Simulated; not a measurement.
Values are calculated unless marked as measured or tabulated.
Rn64+, 22 electrons, occupied as [Ar] 3d4 (the NIST ground configuration). Code: a radial shooting solver on a logarithmic mesh with Libxc functionals. Model: Dirac Kohn-Sham, PBE, spin-unpolarised, spherical densities, finite nucleus; open shells fill j = l - 1/2 first; Fermi nuclear charge, rms radius 5.6915 fm.

Normalised radial functions P(r) = r R(r) (large component), r in bohr:

r,2s1/2,3p3/2
0.001247,1.1130,0.0150
0.001717,1.3610,0.0270
0.002384,1.6383,0.0489
0.003283,1.9070,0.0863
0.004557,2.1317,0.1522
0.006275,2.2227,0.2589
0.008711,2.0662,0.4331
0.012,1.5339,0.6858
0.01665,0.4897,1.0323
0.02293,-0.9868,1.4070
0.03184,-2.6634,1.6752
0.04384,-3.8611,1.5517
0.06086,-3.9883,0.7271
0.08382,-2.9432,-0.7535
0.1164,-1.4275,-2.2840
0.1602,-0.4191,-2.7387
0.2224,-0.0584,-1.8480
0.3063,-0.0033,-0.6771
0.4252,0.0000,-0.1071

2s1/2: eigenvalue -22515 eV, 1 radial node at r = 0.0187 bohr, <r> = 0.0622 bohr, 90 % of the charge inside 0.0978 bohr. 3p3/2: eigenvalue -7577.7 eV, 1 radial node at r = 0.0721 bohr, <r> = 0.160 bohr, 90 % of the charge inside 0.238 bohr.

The calculation behind this needed 0.06 s on one thread (processor not recorded).
